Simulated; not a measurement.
Program: an electronic-structure code. Geometries: PBE0-D4/def2-TZVP. ΔE: electronic, gas phase. CBS: MP2 limit from def2 TZ/QZ plus the TZ coupled-cluster correction, frozen cores. This one scheme is used for every species. Functionals use def2-TZVPP. def2 core potentials past Kr. For Ge, Te outer-core shells are correlated without core-valence functions, which leaves a few kJ/mol of doubt a bond. Scalar relativity is left out up to krypton. One conformer a species, not always the lowest.

Consider the substitution at a C–Te bond: `[GeH3][CH2][TeH]` + `BS` → `BS[CH2][GeH3]` + H₂Te.

`[GeH3][CH2][TeH]`:

Cartesian coordinates in Å:
```
Ge -1.317 -0.390 -0.035
C 0.446 0.384 0.323
Te 1.903 -0.318 -1.084
H -1.769 -0.018 -1.456
H -2.328 0.162 0.985
H -1.247 -1.920 0.090
H 0.770 0.101 1.324
H 0.390 1.469 0.249
H 3.152 0.531 -0.396
```

`BS`:

Z-matrix (Å, degrees):
```
B
S 1 1.765
H 1 1.192 2 115.8
H 1 1.190 2 121.4 3 -180.0
H 2 1.344 1 99.2 3 180.0
```

`BS[CH2][GeH3]`:

```xyz
11

B     1.543    0.764   -1.407
S     0.703    1.504   -0.061
C    -0.850    0.590    0.106
Ge   -0.614   -1.072    1.131
H     2.608    1.229   -1.671
H     1.059   -0.141   -2.016
H    -1.553    1.244    0.623
H    -1.251    0.371   -0.883
H     0.358   -1.984    0.369
H    -0.032   -0.729    2.510
H    -1.973   -1.776    1.300
```

H₂Te:

Cartesian coordinates in Å:
```
Te 0.759 0.008 -0.170
H -0.123 -0.180 1.219
H -0.636 0.172 -1.048
```

Problem. Is it downhill or uphill in electronic energy at CCSD(T)/CBS, and by how much? (An estimate is asked.)

Solution. The program gave: Uphill: ΔE = +15.3 kJ/mol.

Problem. What do these levels give: r2SCAN-D4, ωB97X-V, ωB97M-V, B2PLYP, r2SCAN, PBE0, HF/def2-TZVPP, CCSD/def2-TZVPP, CCSD(T)/def2-TZVPP, SCS-MP2/def2-QZVPP, HF/CBS(def2), MP2/CBS(def2)? (An estimate is asked.)

Solution. The calculation gave: r2SCAN-D4 6.4, ωB97X-V 7.9, ωB97M-V 8.0, B2PLYP 11.8, r2SCAN 7.0, PBE0 7.6, HF/def2-TZVPP 12.9, CCSD/def2-TZVPP 13.2, CCSD(T)/def2-TZVPP 12.9, SCS-MP2/def2-QZVPP 17.7, HF/CBS(def2) 13.7, MP2/CBS(def2) 18.8 kJ/mol.

Largest T1 diagnostic among the species: 0.015.

Wall times of runs on species here (3 to 11 atoms): B97M-V/def2-TZVPP single point (2 runs), 0.9 to 1.9 s each on 2 threads; r2SCAN-D4/def2-TZVPP single point (4 runs), 0.6 to 4.6 s each on 2 to 4 threads; PBE0-D4/def2-TZVP vibrational analysis (2 runs), 1.5 to 8 s each on 2 threads; wB97M-V/def2-TZVPP single point (4 runs), 0.95 to 11 s each on 2 to 4 threads; PBE0-D4/def2-TZVP relaxation (4 runs), 1.4 to 28 s each on 2 to 4 threads; CCSD(T)/def2-TZVPP single point (4 runs), 0.75 s to 2.4 min each on 2 to 4 threads. They ran on various AMD EPYC and Arm Neoverse processors (where recorded). Some hosts were shared, so the times are rough. The program was a development build.
